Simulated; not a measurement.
```yaml
crystal:
  periodic: [false, false, false]
  atoms:
    - {symbol: O, position_ang: [-0.654458, 1.554362, 1.209795]}
    - {symbol: Ge, position_ang: [0.266115, 0.207952, 0.590233]}
    - {symbol: F, position_ang: [1.609917, 0.092718, 1.645136]}
    - {symbol: C, position_ang: [-0.065745, -1.025613, -0.781797]}
    - {symbol: O, position_ang: [0.637208, 0.210467, -1.163935]}
    - {symbol: H, position_ang: [-1.183683, 1.964068, 0.518074]}
    - {symbol: H, position_ang: [0.540866, -1.926933, -0.856140]}
    - {symbol: H, position_ang: [-1.058020, -1.134120, -1.217168]}
basis:
  gaussian: {orbitals: cc-pVDZ, nuclear_model: gaussian}
total_charge: -1
magnetization: {spin_polarized: true, initial_magnetization: 1}
hamiltonian: {xc: {name: BLYP}, dispersion: d3bj}
scf: {lower_state_search: light}
output: {forces: true}
```

```sh
$ dft run in.yaml --threads 4 --pin off --events-out ev --progress --plain --max-ram 10444MiB
```

It prints (some lines left out):

```
Functional definition: BLYP
1135 factors; their error is unknown
mean field evaluation 1: about -64406.1768 eV, gradient 4.0e1 eV
mean field evaluation 2: about -64382.2520 eV, gradient 8.1e1 eV
mean field evaluation 4: about -64412.8692 eV, gradient 8.2e0 eV
mean field evaluation 8: about -64413.1162 eV, gradient 1.9e-1 eV
mean field evaluation 16: about -64413.0719 eV, gradient 5.7e-4 eV
mean field -64413.07193520 eV, -2367.1367328705 hartree, gradient 1.2e-5 eV, S^2 0.751543; 0 other end points of the search recorded, 0 dependent functions left out
reference -64413.07226780 eV, -2367.1367450933 hartree; 34, 33 occupied and 64, 65 virtual orbitals, 1135 factors
Total energy: -64413.36254268 eV, -2367.1474124983 hartree
Atom 0 at    -0.654458     1.554362     1.209795 Å, force    -0.946042     2.432185     2.176787 eV/Å
Atom 1 at     0.266115     0.207952     0.590233 Å, force    -1.978561    -1.320739     1.824168 eV/Å
Atom 2 at     1.609917     0.092718     1.645136 Å, force     3.753200    -0.161197     2.162694 eV/Å
Atom 3 at    -0.065745    -1.025613    -0.781797 Å, force    -0.254909    -1.416924    -1.722480 eV/Å
Atom 4 at     0.637208     0.210467    -1.163935 Å, force     0.772721     0.403387    -2.318653 eV/Å
Atom 5 at    -1.183683     1.964068     0.518074 Å, force    -1.062856     0.943735    -1.308876 eV/Å
Atom 6 at     0.540866    -1.926933    -0.856140 Å, force     0.442774    -0.743487    -0.295249 eV/Å
Atom 7 at    -1.058020    -1.134120    -1.217168 Å, force    -0.726327    -0.136958    -0.518392 eV/Å
Dipole moment:    -0.110304    -0.063616    -0.051460 e Å
```

It took 3.1 s on 4 threads of a server CPU on a shared host, with 0.18 GiB of host memory at the peak.
